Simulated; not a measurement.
Reactions of `CO[CH2][AlH][F]`.

Program: an electronic-structure code. Geometries: PBE0-D4/def2-TZVP. ΔE: electronic, gas phase. CCSD(T)/CBS is the MP2 limit (def2-TZVPP, def2-QZVPP) plus CCSD(T) − MP2 in def2-TZVPP, frozen cores. This one scheme is used for every species, atoms too. Functionals use def2-TZVPP. Open shells (•) are unrestricted, without spin–orbit coupling. Spin–orbit coupling would lower the free atoms: a little for Al, C, F, O. Bonds to Br, Se are less sure, by a few kJ/mol each and by 10 to 20 or more in all where they break to atoms, as the def2 sets lack core-valence functions. Scalar relativity is left out up to krypton. One conformer a species, not always the lowest.

```
                                                  reaction  B2PLYP (kJ/mol)  PBE0-D4 (kJ/mol)  ωB97M-V (kJ/mol)  r2SCAN-D4 (kJ/mol)  CCSD(T)/CBS(def2) (kJ/mol)
          `CO[CH2][AlH][F]` + HBr → `[F][AlH][Br]` + `COC`             -188              -183              -183                -187                        -188
            `CO[CH2][AlH][F]` + H₂ → `CO[CH2][AlH2]` + H–F              173               162               171                 178                         169
    `CO[CH2][AlH][F]` + `C[SeH]` → `C[Se][AlH][F]` + `COC`             -139              -140              -134                -140                        -142
          `CO[CH2][AlH][F]` + H₂S → `[F][AlH][SH]` + `COC`             -140              -138              -135                -141                        -140
           `CO[CH2][AlH][F]` → Al• + 2 C• + F• + 6 H• + O•             3997              4023              4048                4048                        4047
     `CO[CH2][AlH][F]` + SiH₄ → `CO[CH2][AlH][SiH3]` + H–F              200               169               194                 187                         185
                `CO[CH2][AlH][F]` → `[CH3][Al]([F])[CH2]O`              -83               -84               -84                 -85                         -86
`CO[CH2][AlH][F]` + `CC(C)N` → `CC(C)[NH][AlH][F]` + `COC`             -121              -113              -115                -118                        -119
        `CO[CH2][AlH][F]` + H–F → `F[CH2][AlH][F]` + CH₃OH               14                20                17                  17                          23
      `CO[CH2][AlH][F]` + `CC` → `CC[CH2][AlH][F]` + CH₃OH              -45               -48               -47                 -44                         -53
```

Largest T1 diagnostic: 0.018, for Al•.

Wall-clock times of runs on species here (2 to 15 atoms): PBE0-D4/def2-TZVPP single point (20 runs), 0.05 to 22 s each on 2 to 4 threads, plus one NVIDIA H100 GPU for one of the runs; wB97M-V/def2-TZVPP single point (20 runs), 0.15 to 35 s each on 2 to 4 threads, plus one NVIDIA H100 GPU for one of the runs; PBE0-D4/def2-TZVP relaxation (20 runs), 0.15 s to 2.2 min each on 2 to 4 threads, plus one NVIDIA H100 GPU for one of the runs; PBE0-D4/def2-TZVP vibrational analysis (15 runs), 0.15 s to 3.2 min each on 2 to 4 threads. They ran on various AMD EPYC and Arm Neoverse processors (where recorded). Some hosts and some GPUs were shared, so the times are rough. The program was a development build.
